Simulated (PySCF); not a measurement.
C3H3ClF2. Atoms are numbered in the order given.

```xyz
9

F     -1.9201    -1.5235     0.5897
C     -1.3441    -0.3046     0.8453
F     -2.0105     0.6428     0.1167
C      0.1128    -0.3469     0.4870
C      0.6560     0.5167    -0.3857
Cl     2.3269     0.5081    -0.8273
H     -1.5085    -0.0802     1.9269
H      0.7158    -1.1231     0.9834
H      0.0633     1.2993    -0.8829
```

Geometry: PBE-D3(BJ)/def2-SVP. One conformer was computed; it need not be the lowest.

Method: PBE/def2-TZVP run with PySCF.

ESP charges are fitted to the potential on shells at 1.4 to 2.0 van der Waals radii. Atomic charges (e):

```
atom  meta-Löwdin  ESP fit    IAO
----  -----------  -------  -----
F1          -0.28    -0.18  -0.29
C2           0.43     0.27    [?]
F3          -0.28    -0.18  -0.29
C4          -0.17    -0.14  -0.21
C5          -0.10    -0.19  -0.15
Cl6         -0.01    -0.03    [?]
H7           0.12     0.08   0.15
H8           0.14     0.16    [?]
H9           0.15     0.21    [?]
```

Question: Complete the blanks. (An estimate is asked for; the answer gives what the named calculation found.)

Answer: 
- C2, IAO: 0.43
- Cl6, IAO: 0.01
- H8, IAO: 0.17
- H9, IAO: 0.18

Computed Mayer and Wiberg (Löwdin basis) orders of the bonds:
```tsv
bond	Mayer	Wiberg
F1–C2	1.11	1.72
C2–F3	1.11	1.71
C2–C4	1.01	1.22
C4–C5	1.88	2.07
C5–Cl6	1.12	1.77
C2–H7	0.96	0.86
C4–H8	0.93	0.82
C5–H9	0.92	0.86
```
